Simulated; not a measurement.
The numbers below are computed, except where a source is named.
All-electron atom: He II in 1s0.75 2p0.25 (fractional occupations, a model configuration).

Level of theory: Dirac Kohn-Sham, BLYP, spin-unpolarised, spherical densities, point nucleus; open shells fill j = l - 1/2 first (a radial shooting solver on a logarithmic mesh with Libxc functionals).

Energy parts (hartree):
| part | energy |
|---|---|
| total | -1.58666 |
| kinetic | 1.57644 |
| electron-nucleus | -3.19603 |
| Hartree | 0.43143 |
| exchange-correlation | -0.39850 |

Orbitals (lengths in bohr, moments of r in powers of bohr; r(max) is where P^2 peaks; r(90%) holds 90 % of the orbital's charge):
1s1/2: occ. 0.75; eigenvalue (hartree) -1.59681; <1/r> 1.997; <r^4> 1.573; r(max) 0.4944; r(90%) 1.36; small-component weight 5.31e-05
2p1/2: occ. 0.25; eigenvalue (hartree) -0.25178; <1/r> 0.4024; <r^4> 281.3; r(max) 2.473; r(90%) 5.11; small-component weight 8.64e-06
2p3/2: occ. 0; eigenvalue (hartree) -0.25176; <1/r> 0.4024; <r^4> 281.4; r(max) 2.473; r(90%) 5.11; small-component weight 8.64e-06

The highest occupied level is 2p1/2 at -6.851 eV. Summed over all electrons, <r^2> = 3.604 bohr^2, which gives a Langevin (diamagnetic) susceptibility term of -2.85 x 10^-6 cm^3/mol. The density falls to 0.001 e/bohr^3 at r = 2.56 bohr.

The run behind this needed 0.03 s on one thread (processor not recorded).
